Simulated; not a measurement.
The numbers below are computed, except where a source is named.
All-electron atom: Fl XV in [Rn] 5f14 (not the ground configuration).

Code: a radial shooting solver on a logarithmic mesh with Libxc functionals. Model: Dirac Kohn-Sham, PBE, spin-unpolarised, spherical densities, finite nucleus; Fermi nuclear charge, rms radius 6.1 fm (estimated from 0.836 A^(1/3) + 0.57 fm).

Energy parts (hartree):
total: -49692.9994
kinetic: 72464.3959
electron-nucleus: -138144.6274
Hartree: 16707.8518
exchange-correlation: -720.6197

Orbitals (lengths in bohr, moments of r in powers of bohr):
orbital  occ.  eigenvalue (hartree)       <r^4>  small-component weight
1s1/2       2             -7392.479   5.567e-08                2.15e-01
2s1/2       2             -1522.301   6.573e-06                5.35e-02
2p1/2       2             -1487.350   3.359e-06                5.44e-02
2p3/2       4             -1045.861  0.00001081                4.04e-02
3s1/2       2             -415.9260   0.0002384                1.88e-02
3p1/2       2             -397.9941   0.0001900                1.90e-02
3p3/2       4             -290.9194   0.0004401                1.48e-02
3d3/2       4             -262.0317   0.0002634                1.47e-02
3d5/2       6             -244.1707   0.0003244                1.39e-02
4s1/2       2             -126.0115    0.004464                7.37e-03
4p1/2       2             -117.0403    0.004257                7.32e-03
4p3/2       4             -86.34745    0.008725                5.72e-03
4d3/2       4             -72.23767    0.008198                5.48e-03
4d5/2       6             -67.37962    0.009705                5.16e-03
4f5/2       6             -48.88677    0.007812                4.80e-03
4f7/2       8             -47.44850    0.008446                4.67e-03
5s1/2       2             -39.55386     0.06362                2.83e-03
5p1/2       2             -35.47409     0.06858                2.73e-03
5p3/2       4             -26.54769      0.1380                2.07e-03
5d3/2       4             -20.55460      0.1773                1.83e-03
5d5/2       6             -19.29968      0.2102                1.71e-03
6s1/2       2             -14.16916      0.9272                9.22e-04
6p1/2       2             -12.59370       1.131                8.44e-04
5f5/2       6             -12.15125      0.3760                1.30e-03
5f7/2       8             -11.86942      0.4075                1.26e-03
6p3/2       4             -10.35719       2.180                6.34e-04

The highest occupied level is 6p3/2 at -281.83 eV. The density falls to 0.001 e/bohr^3 at r = 2.19 bohr. The electron density at the nucleus is 4.196e+07 e/bohr^3. Summed over all electrons, <r^2> = 23.90 bohr^2, which gives a Langevin (diamagnetic) susceptibility term of -18.9 x 10^-6 cm^3/mol.

Timing: the run behind this took 0.14 s on one thread (processor not recorded).
